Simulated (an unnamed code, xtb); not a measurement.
One start relaxed at several levels (xtb for GFN2-xTB, else the unnamed code in def2-TZVP; correlated levels with the program's default frozen cores; the unnamed code runs restricted): C2H3FSi, drawn as FC#C[SiH3].

```xyz
7

C     -0.5590     0.4110    -0.1619
C     -1.5046     1.1062    -0.4358
F     -2.5499     1.8748    -0.7386
Si     0.8656    -0.6363     0.2507
H      1.7982     0.1189     1.1003
H      1.5479    -1.0436    -0.9865
H      0.4017    -1.8310     0.9718
```
Charge 0, spin multiplicity 1.

MP2 started from a stationary point reached with B3LYP (VWN5)/def2-TZVP. Bonds are judged by distance (1.2 times the sum of covalent radii, 1.32 for bridging hydrogen, 1.5 where pieces are held stiffly; atoms across a flat four-ring of two O, N, S or halogen bridges, and doubly bridged s-block atoms, are not joined).

```tsv
level	first stationary point	lowering from it (kcal/mol)	final structure	point group	C–C bonds (Å)	C–F bonds (Å)	C–Si bonds (Å)	lowest mode (cm⁻¹)	rough cost (core-s, shared machine)
GFN2-xTB	minimum	0.0	same bonds	C3v	1.200	1.290	1.849	135	-
PBE	minimum	0.0	same bonds	C3v	1.216	1.281	1.821	140	100
B3LYP (VWN5)	minimum	0.0	same bonds	C3v	1.203	1.275	1.821	148	200
MP2	minimum	0.0	same bonds	C3v	1.218	1.277	1.822	138	500 (from a pre-relaxed start)
```

PBE: Another start of this set ends 55.2 kcal/mol lower at this level (bonds 1 C–C, 3 C–H, 1 C–Si, 1 F–Si; Cs).
B3LYP (VWN5): Another start of this set ends 56.6 kcal/mol lower at this level (bonds 1 C–C, 3 C–H, 1 C–Si, 1 F–Si; Cs).
MP2: Another start of this set ends 54.3 kcal/mol lower at this level (bonds 1 C–C, 3 C–H, 1 C–Si, 1 F–Si; Cs).
